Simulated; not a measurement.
Reactions of `C=N[CH2][GeH3]`.

Isolated molecules relaxed with PBE0-D4/def2-TZVP; ΔE leaves out vibrations. CBS: MP2 limit from def2 TZ/QZ plus the TZ coupled-cluster correction, frozen cores. This one scheme is used for every species. Double bonds are as drawn, so ΔE can hold a change between cis and trans. Triplets are unrestricted, without spin–orbit coupling. For Ge outer-core shells are correlated without core-valence functions, which leaves a few kJ/mol of doubt a bond. Scalar relativity is left out up to krypton. Each species was taken in one conformer, which may not be the lowest.

Problem. Order these by ΔE at CCSD(T)/CBS, lowest first. (Best estimate.)
A. `C=N[CH2][GeH3]` + `[SiH3]S` → `C=NCS[SiH3]` + GeH₄
B. `C=N[CH2][GeH3]` → `C=[N][GeH3]` + `[CH2]` (triplet)
C. `C=N[CH2][GeH3]` → `[CH3][GeH2][CH]=N`
D. `C=N[CH2][GeH3]` + `C/C([SiH3])=C\F` → `C/[C]([GeH3])=C\F` + `C=NC[SiH3]`
E. `C=N[CH2][GeH3]` + H₂S → `[SH][GeH3]` + `C=NC`

Solution. E (-13.8 kcal/mol), C (-10.8 kcal/mol), D (+1.1 kcal/mol), A (+6.8 kcal/mol), B (+97.3 kcal/mol).

Largest T1 diagnostic: 0.013, for `C=[N][GeH3]`.

Wall times of runs on species here (3 to 12 atoms): PBE0-D4/def2-TZVP relaxation (13 runs), 0.6 to 83 s each; PBE0-D4/def2-TZVP vibrational analysis (9 runs), 1.9 s to 3.5 min each. They ran on 2 to 4 threads of various AMD EPYC, Arm Neoverse and Intel Xeon processors (where recorded). Some hosts were shared, so the times are rough. The program was a development build.
